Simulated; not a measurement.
Db34+, configuration [Kr] 4d10 4f14 5s1 5p6 5d(3/2: 4, 5/2: 0) (not the ground configuration). Calculated with a radial shooting solver on a logarithmic mesh with Libxc functionals: Dirac Kohn-Sham, PBE, spin-unpolarised, spherical densities, finite nucleus; Fermi nuclear charge, rms radius 5.96 fm (estimated from 0.836 A^(1/3) + 0.57 fm).

X-ray form factor f0, the Fourier transform of the density (f0(0) = 71):

| sin(theta)/lambda (1/angstrom) | f0 (electrons) |
|---|---|
| 0.05 | 70.874 |
| 0.1 | 70.497 |
| 0.15 | 69.877 |
| 0.2 | 69.028 |
| 0.25 | 67.965 |
| 0.3 | 66.709 |
| 0.4 | 63.713 |
| 0.5 | 60.244 |
| 0.6 | 56.513 |
| 0.8 | 48.986 |
| 1 | 42.177 |
| 1.25 | 35.213 |
| 1.5 | 29.779 |
| 2 | 21.972 |

Run time: the run behind this took 0.15 s of wall time on one thread (processor not recorded).
